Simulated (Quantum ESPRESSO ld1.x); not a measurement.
Species: Cm IV. Configuration: [Rn] 5f7 (the NIST ground configuration). Calculated with ld1.x of Quantum ESPRESSO 7.5: scalar-relativistic Kohn-Sham, relativistic LDA (MacDonald-Vosko exchange, VWN5 correlation), spin-unpolarised, spherical densities, point nucleus.

Normalised radial functions P(r) = r R(r), r in bohr:

r	5p	5d
0.0009374	0.0059	0.0000
0.001083	0.0074	0.0000
0.00126	0.0094	0.0001
0.001456	0.0117	0.0001
0.001681	0.0147	0.0001
0.001957	0.0187	0.0002
0.00226	0.0234	0.0003
0.00261	0.0292	0.0004
0.003014	0.0365	0.0006
0.003509	0.0460	0.0009
0.004053	0.0572	0.0013
0.004681	0.0708	0.0019
0.005449	0.0884	0.0028
0.006293	0.1085	0.0041
0.007267	0.1325	0.0060
0.008393	0.1605	0.0086
0.009771	0.1948	0.0126
0.01128	0.2314	0.0181
0.01303	0.2715	0.0257
0.01517	0.3158	0.0369
0.01752	0.3573	0.0516
0.02023	0.3945	0.0714
0.02337	0.4224	0.0976
0.02721	0.4347	0.1337
0.03142	0.4222	0.1769
0.03629	0.3784	0.2294
0.04224	0.2911	0.2939
0.04878	0.1665	0.3608
0.05634	0.0050	0.4275
0.06507	-0.1807	0.4849
0.07575	-0.3762	0.5214
0.08748	-0.5247	0.5171
0.101	-0.5966	0.4592
0.1176	-0.5494	0.3275
0.1358	-0.3691	0.1351
0.1569	-0.0712	-0.1082
0.1812	0.2902	-0.3680
0.2109	0.6408	-0.6038
0.2436	0.8343	-0.7293
0.2813	0.8071	-0.7089
0.3275	0.5086	-0.5044
0.3782	0.0207	-0.1555
0.4368	-0.5497	0.2843
0.5044	-1.0569	0.7270
0.5872	-1.3874	1.0960
0.6782	-1.4474	1.2824
0.7832	-1.2880	1.2888
0.9118	-0.9780	1.1320
1.053	-0.6563	0.8917
1.216	-0.3848	0.6302
1.404	-0.1960	0.3994
1.635	-0.0816	0.2181
1.888	-0.0300	0.1084
2.181	-0.0092	0.0471
2.539	-0.0021	0.0166
2.932	-0.0004	0.0051
3.386	-0.0001	0.0013
3.91	0.0000	0.0003
4.552	0.0000	0.0000
5.257	0.0000	0.0000

5p: eigenvalue -270.66 eV, 3 radial nodes at r = 0.0566, 0.162, 0.380 bohr, <r> = 0.693 bohr, 90 % of the charge inside 0.985 bohr. 5d: eigenvalue -145.08 eV, 2 radial nodes at r = 0.148, 0.399 bohr, <r> = 0.805 bohr, 90 % of the charge inside 1.17 bohr.

Run time: the calculation behind this needed 0.91 s on one thread (processor not recorded).
